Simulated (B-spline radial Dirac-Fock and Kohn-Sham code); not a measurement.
Widths and yields of inner-shell holes in Ac⁷⁺

System: the Ac⁷⁺ ion, configuration [Xe] 4f14 5d10 6s2 6p2.

These are calculated numbers from a B-spline atomic structure program; the model is independent-particle radiative and Coulomb Auger rates from relativistic LDA hole-state orbitals, with Dirac-Fock energies.

Partial widths are in eV. Coster-Kronig decay leaves a hole in the same principal shell; its rates are the weakest part of the model, often 1.5 to 2.5 times too large and more for N holes. Holes without an open Auger channel, or with an unreliable SCF state, are not listed.

```
      hole  radiative   Auger  Coster-Kronig   total  fluorescence yield  lifetime (fs)
    K (1s)       79.4    1.95              0    81.4               0.976        0.00809
   L1 (2s)       2.07    2.19           11.1    15.4               0.135         0.0429
L2 (2p1/2)       3.59    3.08          0.830    7.49                   ?              ?
L3 (2p3/2)       3.06    4.42              0    7.48               0.409         0.0880
   M1 (3s)     0.0923    1.55           17.2    18.9             0.00489         0.0349
M2 (3p1/2)      0.103    1.64           12.3    14.0             0.00736         0.0469
M3 (3p3/2)      0.114    2.23           7.82    10.2              0.0112         0.0647
M4 (3d3/2)      0.143    3.05        0.00672    3.20              0.0446          0.206
M5 (3d5/2)      0.133    3.25              0    3.38              0.0393          0.195
   N1 (4s)    0.00474   0.366           9.11    9.48            0.000500         0.0694
N2 (4p1/2)    0.00647   0.378           7.60    7.98            0.000811         0.0825
N3 (4p3/2)    0.00462   0.426           5.55    5.98            0.000771          0.110
N4 (4d3/2)    0.00326   0.554           4.42    4.97            0.000655          0.132
N5 (4d5/2)    0.00258   0.623           4.78    5.41            0.000477          0.122
N6 (4f5/2)   8.44e-05  0.0538              0  0.0539             0.00157           12.2
N7 (4f7/2)   7.75e-05  0.0486              0  0.0487             0.00159           13.5
```

Q: What are the fluorescence yield and the lifetime of the L2 (2p1/2) hole?

A: The yield is the radiative width over the total, 0.479, and the lifetime is ħ/Γ = 0.0879 fs.
